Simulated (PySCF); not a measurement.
C6H5O, charge -1, singlet, geometry from GFN2-xTB (a state made from the parent by changing its charge), with bond 8-3 at 2.0 times its length; M062X/STO-3G (PySCF).

PySCF was given this input:
```python
from pyscf import gto, scf, dft

mol = gto.Mole()
mol.atom = '''
    O     2.18772998    0.77056568    0.14399269
    C     1.00035485    0.35234655    0.06584167
    C    -0.04515596    1.09306027   -0.57422134
    C    -1.33445772    0.62980775   -0.65437662
    C    -1.69626729   -0.59746192   -0.11164545
    C    -0.71393632   -1.35129632    0.51955478
    C     0.58051804   -0.90449420    0.60945797
    H     0.47056754    3.01758861   -1.43806794
    H    -2.09237270    1.23364712   -1.15282369
    H    -2.71799632   -0.95733692   -0.17889393
    H    -0.98055295   -2.31599781    0.95056891
    H     1.33004280   -1.51193511    1.10768575
'''
mol.basis = 'sto-3g'
mol.charge = -1
mol.verbose = 4
mol.build()

mf = dft.RKS(mol)
mf.xc = 'm062x'
mf.diis = False
mf.max_cycle = 100
mf.kernel()
mf.analyze()
```

What the program printed (banner, timings and long lists left out):

```
PySCF version 2.14.0

[INPUT] verbose = 4
[INPUT] num. atoms = 12
[INPUT] num. electrons = 50
[INPUT] charge = -1
[INPUT] spin (= nelec alpha-beta = 2S) = 0
[INPUT] symmetry False subgroup None
[INPUT] Mole.unit = angstrom
[INPUT] Symbol           X                Y                Z      unit          X                Y                Z       unit  Magmom
[...]
nuclear repulsion = 258.199909325724
number of shells = 26
number of NR pGTOs = 120
number of NR cGTOs = 40
basis = sto-3g
ecp = {}

******** <class 'pyscf.dft.rks.RKS'> ********
method = RKS
initial guess = minao
damping factor = 0
level_shift factor = 0
DIIS disabled
SCF conv_tol = 1e-09
SCF conv_tol_grad = None
SCF max_cycles = 100
direct_scf = True
direct_scf_tol = 1e-13
XC library pyscf.dft.libxc version 7.1.2
    S. Lehtola, C. Steigemann, M. J. T. Oliveira, and M. A. L. Marques,  SoftwareX 7, 1–5 (2018)
XC functionals = m062x
    Y. Zhao and D. G. Truhlar,  Theor. Chem. Acc. 120, 215 (2008)
    Y. Zhao and D. G. Truhlar,  Theor. Chem. Acc. 120, 215 (2008)
radial grids:
    Treutler-Ahlrichs [JCP 102, 346 (1995); DOI:10.1063/1.469408] (M4) radial grids

becke partition: Becke, JCP 88, 2547 (1988); DOI:10.1063/1.454033
pruning grids: <function nwchem_prune>
grids dens level: 3
symmetrized grids: False
atomic radii adjust function: <function treutler_atomic_radii_adjust>
small_rho_cutoff = 0
Set gradient conv threshold to 3.16228e-05
Initial guess from minao.
tot grids = 147832
init E= -304.314652542309
[...]
cycle= 1 E= -302.455301172283  delta_E= 1.86  |g|= 0.629  |ddm|= 5.01
[...]
cycle= 2 E= -300.142443561475  delta_E= 2.31  |g|= 2.22  |ddm|= 4.04
[...]
cycle= 3 E= -297.051189535504  delta_E= 3.09  |g|= 2.68  |ddm|= 8.02
[...]
cycle= 4 E= -261.93038367971  delta_E= 35.1  |g|= 5.46  |ddm|= 16.8
[...]
cycle= 5 E= -260.859616072605  delta_E= 1.07  |g|= 4.04  |ddm|= 22.2
[...]
cycle= 6 E= -240.99722299663  delta_E= 19.9  |g|= 3.36  |ddm|= 24.5
[...]
cycle= 7 E= -259.245269242784  delta_E= -18.2  |g|= 2.52  |ddm|= 24.9
[...]
cycle= 8 E= -240.772575724891  delta_E= 18.5  |g|= 3.28  |ddm|= 24.9
[...]
cycle= 9 E= -259.203575717191  delta_E= -18.4  |g|= 2.51  |ddm|= 24.9
[...]
cycle= 10 E= -240.767515352425  delta_E= 18.4  |g|=  3.3  |ddm|= 24.9
[...]
cycle= 11 E= -259.198252210005  delta_E= -18.4  |g|= 2.51  |ddm|= 24.9
[...]
cycle= 12 E= -240.766903168314  delta_E= 18.4  |g|=  3.3  |ddm|= 24.9
[...]
cycle= 13 E= -259.197479794377  delta_E= -18.4  |g|= 2.51  |ddm|= 24.9
[...]
[...]
[...]
cycle= 84 E= -240.766797729932  delta_E= 18.4  |g|=  3.3  |ddm|= 24.9
[...]
cycle= 85 E= -259.197347167741  delta_E= -18.4  |g|= 2.51  |ddm|= 24.9
[...]
cycle= 86 E= -240.766797729933  delta_E= 18.4  |g|=  3.3  |ddm|= 24.9
[...]
cycle= 87 E= -259.197347167741  delta_E= -18.4  |g|= 2.51  |ddm|= 24.9
[...]
cycle= 88 E= -240.766797729932  delta_E= 18.4  |g|=  3.3  |ddm|= 24.9
[...]
cycle= 89 E= -259.197347167741  delta_E= -18.4  |g|= 2.51  |ddm|= 24.9
[...]
cycle= 90 E= -240.766797729932  delta_E= 18.4  |g|=  3.3  |ddm|= 24.9
[...]
cycle= 91 E= -259.19734716774  delta_E= -18.4  |g|= 2.51  |ddm|= 24.9
[...]
cycle= 92 E= -240.766797729932  delta_E= 18.4  |g|=  3.3  |ddm|= 24.9
[...]
cycle= 93 E= -259.19734716774  delta_E= -18.4  |g|= 2.51  |ddm|= 24.9
[...]
cycle= 94 E= -240.766797729932  delta_E= 18.4  |g|=  3.3  |ddm|= 24.9
[...]
cycle= 95 E= -259.19734716774  delta_E= -18.4  |g|= 2.51  |ddm|= 24.9
[...]
cycle= 96 E= -240.766797729932  delta_E= 18.4  |g|=  3.3  |ddm|= 24.9
[...]
cycle= 97 E= -259.19734716774  delta_E= -18.4  |g|= 2.51  |ddm|= 24.9
[...]
cycle= 98 E= -240.766797729932  delta_E= 18.4  |g|=  3.3  |ddm|= 24.9
[...]
cycle= 99 E= -259.197347167741  delta_E= -18.4  |g|= 2.51  |ddm|= 24.9
[...]
cycle= 100 E= -240.766797729932  delta_E= 18.4  |g|=  3.3  |ddm|= 24.9
SCF not converged.
SCF energy = -240.766797729932
**** SCF Summaries ****
Total Energy =                        -240.766797729932421
Nuclear Repulsion Energy =             258.199909325723809
One-electron Energy =                 -907.388938382394144
Two-electron Energy =                  408.422231326737915
Two-electron Coulomb Energy =          454.606802200054915
DFT Exchange-Correlation Energy =      -46.184570873316993
HOMO-LUMO gap [eV] =                    14.831611251072157
**** MO energy ****
[...]
 ** Mulliken pop on meta-lowdin orthogonal AOs  **
 ** Mulliken pop  **
[...]
 ** Mulliken atomic charges  **
charge of    0O =      5.99979
charge of    1C =      3.89466
charge of    2C =     -3.89208
charge of    3C =     -3.99855
charge of    4C =     -3.96953
charge of    5C =     -0.95362
charge of    6C =      3.95184
charge of    7H =     -0.99996
charge of    8H =     -0.99996
charge of    9H =     -0.99913
charge of   10H =     -0.03325
charge of   11H =      0.99979

WARN: System has nonzero charge -1; the dipole moment is origin-dependent.
Location of origin: [0. 0. 0.]

Dipole moment(X, Y, Z, Debye): 188.67860, -27.92235, 61.03497
```

The run did not converge; its last values are not results.
